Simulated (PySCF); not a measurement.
CH4B2BrF.
Cartesian coordinates in Å at the GFN2-xTB level; atoms count from 1:
```xyz
9
CH4B2BrF angstrom
B     -1.2187    0.5020    0.2306
C     -0.2082   -0.6246   -0.2153
B      1.2250    0.0226   -0.1848
F      1.7197    0.6267   -1.2457
Br     2.3101    0.0496    1.3472
H     -1.7185    1.1863   -0.5729
H     -1.4179    0.6821    1.3675
H     -0.2510   -1.4685    0.4742
H     -0.4269   -0.9701   -1.2260
```

The closed-shell ground state was solved at several levels (PySCF, density fitting, gas phase). The calculation is non-relativistic and has no spin–orbit coupling, an omission that weighs most on bromine.

```tsv
level	basis functions	HOMO (eV)	LUMO (eV)	gap (eV)	dipole (D)
B3LYP/pcJ-1 (pcSseg-1 on Br)	189	-8.34	-2.25	6.09	1.37
PBE0/pcSseg-1	129	-8.65	-2.06	6.59	1.41
```

Q: What might CAM-B3LYP/def2-SVPD (156 basis functions) give for the same quantities?

A: HOMO -9.99 eV, LUMO -0.99 eV, gap 9.00 eV, dipole 1.48 D.

Q: Over all these levels, which gives the widest orbital gap and which the narrowest?

A: CAM-B3LYP/def2-SVPD (range-separated hybrid) has the widest, 9.00 eV, and B3LYP/pcJ-1 (pcSseg-1 on Br) (global hybrid, 20 % exact exchange) the narrowest, 6.09 eV. Functional and basis both differ between the two, so the spread mixes both effects.

Q: How far do the dipole and the HOMO energy spread over the levels?

A: The dipole runs from 1.37 to 1.48 D (mean 1.42 D) and the HOMO from -9.99 to -8.34 eV.

One conformer stands for the species.

Time and hardware: 3 timed runs behind this (inputs of 9 atoms) needed 14 to 50 s of wall time each, on one thread of Arm Neoverse V1. Of these: PBE0/pcSseg-1 NMR shielding, 14 s; TDDFT CAM-B3LYP/def2-SVPD, 26 s. Each time covers all that its run computed. The hosts were shared, so the times are rough.
